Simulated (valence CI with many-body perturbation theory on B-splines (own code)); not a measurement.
# Ac23+: E2, M1, M2 decay

Method: configuration interaction combined with many-body perturbation theory (CI+MBPT): six valence electrons over a frozen Dirac-Fock core [Kr] 4d10 4f14, a basis of 9 s, 9 p, 8 d, 6 f, 3 g, 1 h functions for each j, with the one-electron correlation potential Σ1 (screened to all orders), the two-electron term Σ2, the three-electron term Σ3, Breit, model QED; selected single and double excitations, second order for the rest, scaled by the run's own slope (own B-spline code, finite nucleus).

No measured levels were compared; by estimate levels hold to about 250 cm⁻¹ or 0.2 % of their energy and the worst to 1 %, as in measured heavy ions of charge 2 to 7; those with d or f electrons hold less well. Among the levels kept, up to 290 cm⁻¹ of a level comes from second order outside the variational space, and about a tenth of that is noise between levels of different J, which matters for small intervals. The list stops below the first excitations out of the core.

Lines 1 to 11 of 11 in falling wavelength, among levels below 115.76 eV, chosen from the decays that carry over 1 % of a level's rate. Wavelengths and rates use the calculated energies, so an error of 2000 cm⁻¹ moves a line at 248.5 nm by 5 % and its rate by three times that or more. Electric multipoles are in the length gauge, E1 and E2 with the static RPA response of the core. Weak lines are less certain than strong ones. Lines between different terms over intervals too small for the method are left out, as are lines whose strength nearly cancels.

Levels are named by their leading jj configuration (3d3/2^4 stands for four electrons in 3d with j = 3/2), which in mixed levels can hold well under half, so a name can repeat and another be missing.

| λ vac (nm) | Upper | Lower | Type | A (s⁻¹) | Branch % |
| --- | --- | --- | --- | --- | --- |
| 248.5 | (5s^2 5p1/2^2 5p3/2^2) J=0 | (5s^2 5p1/2^2 5p3/2^2) J=2 | E2 | 3.19e+00 | 100.0 |
| 152.1 | (5s^2 5p1/2^2 5p3/2 5d5/2) J=4 | (5s^2 5p1/2^2 5p3/2 5d3/2) J=3 | M1 | 3.50e+03 | 67.2 |
| 26.65 | (5s^2 5p1/2 5p3/2^3) J=1 | (5s^2 5p1/2^2 5p3/2^2) J=0 | M1 | 3.42e+05 | 22.7 |
| 25.27 | (5s^2 5p1/2 5p3/2^3) J=2 | (5s^2 5p1/2^2 5p3/2^2) J=0 | E2 | 2.49e+04 | 3.0 |
| 24.06 | (5s^2 5p1/2 5p3/2^3) J=1 | (5s^2 5p1/2^2 5p3/2^2) J=2 | M1 | 1.08e+06 | 71.8 |
| 24.06 | (5s^2 5p1/2 5p3/2^3) J=1 | (5s^2 5p1/2^2 5p3/2^2) J=2 | E2 | 8.23e+04 | 5.5 |
| 23.13 | (5s^2 5p3/2^4) J=0 | (5s^2 5p1/2 5p3/2^3) J=2 | E2 | 4.10e+05 | 11.6 |
| 22.94 | (5s^2 5p1/2 5p3/2^3) J=2 | (5s^2 5p1/2^2 5p3/2^2) J=2 | M1 | 6.77e+05 | 81.1 |
| 22.94 | (5s^2 5p1/2 5p3/2^3) J=2 | (5s^2 5p1/2^2 5p3/2^2) J=2 | E2 | 1.33e+05 | 15.9 |
| 22.09 | (5s^2 5p3/2^4) J=0 | (5s^2 5p1/2 5p3/2^3) J=1 | M1 | 2.99e+06 | 84.9 |
| 12.10 | (5s^2 5p1/2^2 5p3/2 5d5/2) J=4 | (5s^2 5p1/2^2 5p3/2^2) J=2 | M2 | 1.67e+03 | 32.1 |

The run behind this took 7.8 min of wall time on one thread of Intel Xeon at 2.3 GHz. The host was shared with other jobs.
